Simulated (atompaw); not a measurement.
## Building the PAW (atompaw) potential for americium (Am) (PBE, scalar-relativistic).

The input file (atompaw 4.2.0.5):

```
Am 95
GGA-PBE scalarrelativistic loggrid 2001 logderivrange -6 5 276
7 7 6 5 0 0
7 0 1
7 1 0
6 2 1
5 3 6
0 0 0
c
c
c
c
c
v
v
c
c
c
c
v
v
c
c
c
v
c
c
2
3.00 2.60 2.30 2.30
n
n
y
0.15
n
custom rrkj vanderbiltortho sinc
bessel
1.75
3.00
3.00
3.00
3.00
3.00
PWSCFOUT
UPFDX 0.0125d0 UPFXMIN -7.d0 UPFZMESH 95.d0
END
```

Command:

```bash
atompaw < Am.input > Am.log
```

Resulting log (summary file):

```
[... start of the log left out ...]
   Valence                  :    -1055.72000027873514

 PAW parameters:
       lmax =            2
         rc =    3.0057298732637454
        irc =         1529
   rc_shape =    2.6155408765358410
    rc_vloc =    2.3078720049470656
    rc_core =    2.3078720049470656
   Vloc: truncated form - Vps(r)=A.sin(qr)/r for r<rc
   Projector type: RRKJ pseudization + Vanderbilt ortho.
   Sinc^2 compensation charge shape zeroed at   2.6155E+00

 Number of basis functions     6
 No.   n  nodes  l      Energy         Cp coeff         Occ
  1    6    5    0   -0.4438427E+01 -0.4342791E+00  0.2000000E+01
  2    7    6    0   -0.7159617E+00  0.3410795E+01  0.1000000E+01
  3    6    4    1   -0.2328775E+01 -0.1166746E+01  0.6000000E+01
  4    7    5    1   -0.4003141E+00 -0.2782503E+01  0.0000000E+00
  5    6    3    2   -0.5782988E+00 -0.7326654E+03  0.1000000E+01
  6  999    4    2    0.1500000E+00 -0.5679391E+01  0.0000000E+00

 Eigenvalues of overlap operator (in the basis of projectors):
    1       -6.23974624E+02
    2        2.28437461E-02
    3        1.33396502E-01
    4        1.90899100E-01
    5        1.47795274E+01
    6        1.77015749E+01

The overlap operator has at least one negative eigenvalue!
It might be not positive definite...
Program is stopping.
This probably means that your projectors are too similar
or that your PAW basis is incomplete.
Advice: try to change your input parameters (f.i. : reference energies).
```

The run stopped because the overlap operator built from these waves and projectors is not positive definite.

The run took about 9.5 s on one core of a shared server CPU.
